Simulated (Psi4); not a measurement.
Intended: CH3N2S (SMILES [NH]C(N)=S), doublet, at a GFN2-xTB geometry, WB97X/pcseg-1 (Psi4 1.11).

Input for Psi4:
```
memory 2 GB

molecule mol {
0 2
  N     0.914066   -0.957253    0.861916
  C    -0.034507   -0.356821    0.267873
  N    -1.312905   -0.740355    0.396728
  S     0.293853    1.030757   -0.746178
  H     1.849789   -0.599573    0.739589
  H    -1.520321   -1.567693    0.928688
  H    -2.032198   -0.300667   -0.147177
}

set basis pcsegg-1
set reference uks

energy('wb97x')
print_variables()
```

The log (banner, timings and long lists left out):

```
Traceback (most recent call last):
  File "psi4", line 375, in <module>
  File "<string>", line 28, in <module>
  File "site-packages/psi4/driver/driver.py", line 533, in energy
  File "site-packages/psi4/driver/procrouting/proc.py", line 2760, in run_scf
  File "site-packages/psi4/driver/procrouting/proc.py", line 1934, in scf_helper
  File "site-packages/psi4/driver/p4util/python_helpers.py", line 229, in _core_wavefunction_build
  File "site-packages/psi4/driver/p4util/python_helpers.py", line 169, in _pybuild_basis
  File "site-packages/psi4/driver/qcdb/libmintsbasisset.py", line 722, in pyconstruct
  File "site-packages/psi4/driver/qcdb/libmintsbasisset.py", line 976, in construct

psi4.driver.qcdb.exceptions.BasisSetNotFound: BasisSet::construct: Unable to find a basis set for atom 1 for key BASIS among:
  Shell Entries: ['N']
  Basis Sets: [('PCSEGG-1', 'PCSEGG-1', None)]
  File Path: tmpr8atva6n, tmpr8atva6n, basis
  Input Blocks:

Printing out the relevant lines from the Psithon --> Python processed input file:
      H    -2.032198   -0.300667   -0.147177
    ""","mol")
    core.IO.set_default_namespace("mol")
    core.set_global_option("BASIS", "pcsegg-1")
    core.set_global_option("REFERENCE", "uks")
--> energy('wb97x')
    print_variables()

!----------------------------------------------------------------------------------!
!                                                                                  !
!  BasisSet::construct: Unable to find a basis set for atom 1 for key BASIS among: !
!   Shell Entries: ['N']                                                           !
!   Basis Sets: [('PCSEGG-1', 'PCSEGG-1', None)]                                   !
!   File Path: tmpr8atva6n,      !
!     tmpr8atva6n,               !
!     basis                                          !
!   Input Blocks:                                                                  !
!                                                                                  !
!----------------------------------------------------------------------------------!

QcdbException BasisSetNotFound: BasisSet::construct: Unable to find a basis set for atom 1 for key BASIS among:
  Shell Entries: ['N']
  Basis Sets: [('PCSEGG-1', 'PCSEGG-1', None)]
  File Path: tmpr8atva6n, tmpr8atva6n, basis
  Input Blocks:
```

Question: Diagnose this run.

Answer: The basis name is misspelt as pcsegg-1. The program stops before any SCF cycle: `psi4.driver.qcdb.exceptions.BasisSetNotFound: BasisSet::construct: Unable to find a basis set for atom 1 for key BASIS among:`. Mend: type pcseg-1.
```diff
-set basis pcsegg-1
+set basis pcseg-1
 set reference uks
```
The mended run converges to -547.46826 Eh.
